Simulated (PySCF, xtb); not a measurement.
Al(Cl)(Me)(OSiH3) (CH6AlClOSi), SMILES [CH3][Al]([Cl])[O][SiH3].

xtb with GFN2-xTB at its own geometry gives an orbital gap of 4.40 eV and a dipole moment of 1.89 D.

Geometry optimised at B3LYP-D3(BJ)/def2-SVP. The structure was generated by enumeration; whether it is a known compound was not checked. One conformer was computed; it need not be the lowest.

**Question.** What does PBE0/def2-TZVP (PySCF) give? (The exact figures need the calculation; the answer reports its results.)

**Answer.** gap 8.12 eV (levels -8.66 and -0.54 eV), dipole 1.71 D.
